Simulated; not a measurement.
Isolated molecules relaxed with PBE0-D4/def2-TZVP; ΔE leaves out vibrations. CBS: MP2 limit from def2 TZ/QZ plus the TZ coupled-cluster correction, frozen cores. This one scheme is used for every species. DFT in def2-TZVPP. Triplets are unrestricted, without spin–orbit coupling. Each species was taken in one conformer, which may not be the lowest.

`C[O][Al]([CH3])[F]` → `C[O][AlH][F]` + `[CH2]` (triplet)  (formal loss of a carbene)

```tsv
species	CAM-B3LYP-D4 energy (Eh)
`C[O][Al]([CH3])[F]`	-497.49576
`C[O][AlH][F]`	-458.17148
`[CH2]` (triplet)	-39.14166
```

Work out ΔE.

ΔE = (-458.17148) + (-39.14166) − (-497.49576) = 0.18262 Eh = +4.97 eV. CCSD(T)/CBS gives +5.01 eV.

Largest T1 diagnostic among the species: 0.013.

From BLYP to BHLYP (50 % exact exchange), in def2-TZVPP and without D4, ΔE moves by −0.08 eV. Leaving LDA and LC-ωPBE aside and taking each functional with its dispersion term where it has one, the values, not all of them listed here, spread over 0.33 eV, from r2SCAN0-D4 to ωB97X-V. LDA lies +0.72 eV from PBE without D4. In def2-TZVPP, CCSD(T) changes the Hartree–Fock value by +1.46 eV (the triples alone add +0.12 eV) and MP2 changes it by +1.60 eV.

Wall times of runs on species here (3 to 11 atoms): LC-wPBE/def2-TZVPP single point (2 runs), 0.55 to 1.8 s each; PBE0-D4/def2-TZVP vibrational analysis (3 runs), 1.9 s to 2.5 min each. They ran on 2 to 4 threads of AMD EPYC 7R13 or Arm Neoverse V2 (where recorded). Some hosts were shared with other jobs. The program was a development build.
